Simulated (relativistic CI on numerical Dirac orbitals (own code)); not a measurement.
Radial parameters of Es LXI

Computed by Dirac-Coulomb-Breit CI, separate exchange-only KLI orbitals for each configuration, a model potential for QED, unscaled Slater integrals (own radial code, finite nucleus).

Slater integrals F^k, G^k are unscaled and averaged over j, outside the closed core [Ar] 3d10; ζ comes from projecting the Hamiltonian with its Breit term on Σ l·s of the shell.

- 4s2.4p6.4d3: F^2(4d,4d) = 359830, F^4(4d,4d) = 245240, ζ(4d) = 277840 cm⁻¹; <r>(4d) = 0.276, <r^2>(4d) = 0.08729 (bohr units).
- 4s2.4p6.4d2.4f: F^2(4d,4d) = 359640, F^4(4d,4d) = 245110, ζ(4d) = 277570, F^2(4d,4f) = 364610, F^4(4d,4f) = 235860, G^1(4d,4f) = 347330, G^3(4d,4f) = 247400, G^5(4d,4f) = 184230, ζ(4f) = 60157 cm⁻¹; <r>(4d) = 0.2762, <r^2>(4d) = 0.08741, <r>(4f) = 0.252, <r^2>(4f) = 0.07152 (bohr units).
- 4s2.4p5.4d4: ζ(4p) = 2.3807e+06, F^2(4d,4d) = 359780, F^4(4d,4d) = 245200, F^2(4p,4d) = 358630, G^1(4p,4d) = 439380, G^3(4p,4d) = 282070, ζ(4d) = 277180 cm⁻¹; <r>(4p) = 0.2757, <r^2>(4p) = 0.08656, <r>(4d) = 0.276, <r^2>(4d) = 0.08731 (bohr units).

Question: Give the Racah parameters of the d shell in 4s2.4p6.4d3.

Answer: B = F²/49 − 5F⁴/441 = 4563 cm⁻¹ and C = 35F⁴/441 = 19463 cm⁻¹.

Averages of the first 10 configurations, taken without configuration mixing, which lowers the lowest level and can move excited configurations by several eV; other configurations of the list can lie among them:

```tsv
Configuration	Parity	States	Average energy above the lowest level (eV)
4s2.4p6.4d3	even	120	158.6
4s2.4p6.4d2.4f	odd	630	516.1
4s2.4p5.4d4	odd	1260	626.4
4s.4p6.4d4	even	420	1115.6
4s.4p6.4d3.4f	odd	3360	1469.7
4s2.4p6.4d.4f.5s	odd	280	1624.0
4s2.4p6.4d2.5s	even	90	1267.5
4s2.4p6.4d2.5p	odd	270	1484.9
4s2.4p6.4d2.5d	even	450	1703.4
4s2.4p5.4d3.5s	odd	1440	1732.8
```

Time and hardware: the run behind this took 2.6 s of wall time on one thread of Arm Neoverse N1. The host was shared, so the time is rough.
